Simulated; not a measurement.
Program: an electronic-structure code.

Input:

```yaml
crystal:
  periodic: [false, false, false]
  atoms:
    - { symbol: Si, position_ang: [-0.8605, -0.8577, 0.4603] }
    - { symbol: Si, position_ang: [-0.3005, 1.6586, 0.217] }
    - { symbol: O, position_ang: [-0.2176, -1.4334, -0.8844] }
    - { symbol: C, position_ang: [1.0083, -0.9532, -0.6867] }
    - { symbol: H, position_ang: [0.9419, 0.4072, -0.436] }
    - { symbol: H, position_ang: [-0.2571, -1.522, 1.6186] }
    - { symbol: Cl, position_ang: [-2.7786, -1.4855, 0.4586] }
    - { symbol: H, position_ang: [0.777, 2.0019, 1.1539] }
    - { symbol: H, position_ang: [-0.0016, 2.1863, -1.1232] }
    - { symbol: H, position_ang: [-1.4809, 2.4118, 0.6543] }
    - { symbol: H, position_ang: [1.5578, -1.3536, 0.1612] }
    - { symbol: H, position_ang: [1.6119, -1.0606, -1.5936] }
magnetization:
  spin_polarized: true
basis:
  gaussian: { orbitals: STO-3G }
hamiltonian:
  xc: pbe0
md:
  timestep: 0.5
  n_steps: 25
  ensemble: nve
  temperature: 1000.0
  initial_velocities: maxwell_boltzmann
  seed: 226821
  masses: [{ species: Si, mass: 0.0 }]
```

Launched with:

```bash
$ dft run input.yaml --threads 1 --pin off --max-ram 2048MiB --backend cpu --events-out ev --progress --plain --runs-dir out
```

**Question.** What does the program answer?

**Answer.** The input was rejected before any iteration.

```
Error: invalid value for `md.masses[].mass`: must be finite and > 0; got 0 u
```

The PBE0/STO-3G dynamics run behind this (12 atoms in its input) lasted 0.03 s of wall time on one thread of Arm Neoverse V1. The host was shared, and the program was a development build.
